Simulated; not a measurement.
Reaction (formal exchange of groups at a B–In bond): `CB[BH][InH][NH2]` + `NCN` → `CBBN` + `N[CH2][InH][NH2]`

Isolated molecules relaxed with PBE0-D4/def2-TZVP; ΔE leaves out vibrations. CCSD(T)/CBS adds triple-zeta CCSD(T) − MP2 to the extrapolated MP2 energy (def2 sets, frozen cores). Functionals use def2-TZVPP. Elements past krypton have def2 core potentials. For In outer-core shells are correlated without core-valence functions, which leaves a few kJ/mol of doubt a bond. Each species was taken in one conformer, which may not be the lowest.

```json
{"level": "ωB97X-V", "ΔE (kcal/mol)": "-30.2"}
{"level": "PBE0", "ΔE (kcal/mol)": "-29.3"}
```

**Question.** What does CCSD(T)/CBS give? (Best estimate.)

**Answer.** Computed: -30.5 kcal/mol. The listed levels differ from it by 0.3, 1.2 kcal/mol.

Largest T1 diagnostic among the species: 0.016.

In def2-TZVPP, CCSD(T) changes the Hartree–Fock value by −0.9 kcal/mol (the triples alone add −0.2 kcal/mol) and MP2 changes it by −2.3 kcal/mol.

CCSD(T)/CBS has its own doubt, a few kJ/mol and more with outer-core shells, so smaller differences from it don't rank the levels.

Wall-clock times of runs on species here (9 to 13 atoms): PBE0-D4/def2-TZVPP single point (4 runs), 1.6 to 2.9 s each; CCSD(T)/def2-TZVPP single point (4 runs), 33 s to 2.6 min each. They ran on 2 to 4 threads of various AMD EPYC and Arm Neoverse processors. The hosts were shared, and the program was a development build.
